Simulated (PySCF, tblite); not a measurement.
Compound: C5H7FSi2.
Cartesian coordinates in Å at the GFN2-xTB level; atoms count from 1:
```xyz
15
C5H7FSi2 angstrom
C      4.6201    0.7434    0.1017
C      3.4313    0.8489    0.2505
Si     1.5961    0.9813    0.4615
Si     0.6068   -0.8118   -0.6234
C     -1.2298   -0.6859   -0.4191
C     -2.4233   -0.5953   -0.2809
C     -3.8544   -0.4544   -0.0943
F     -4.1584    0.6688    0.6474
H      5.6616    0.6576   -0.0259
H      1.3515    1.0022    1.9105
H      1.2152    2.2879   -0.0929
H      0.8353   -0.8479   -2.0751
H      0.9688   -2.1288   -0.0806
H     -4.3637   -0.3432   -1.0601
H     -4.2616   -1.3146    0.4523
```

Jobs on this species (15 atoms, 74 electrons) with PySCF (density fitting). Hardware of each: one thread of an Arm Neoverse N1, no GPU (shared host). Times come from a shared host and carry two figures at best.

Problem. Rank these jobs by wall time, shortest first.
B. CAM-B3LYP/def2-SVPD; 8 singlets by full TDDFT, 3 Tamm–Dancoff triplets, polarisability; 227 basis functions
C. PBE0/pcSseg-1; shieldings, charges and field gradients; 185 basis functions

Solution. C (49 s), B (1.8 min).

All jobs:

| level and settings | work | basis functions | SCF cycles | wall time |
| --- | --- | --- | --- | --- |
| PBE0/pcSseg-1 | shieldings, charges and field gradients | 185 | 14 | 49 s |
| CAM-B3LYP/def2-SVPD | 8 singlets by full TDDFT, 3 Tamm–Dancoff triplets, polarisability | 227 | 14 | 1.8 min |
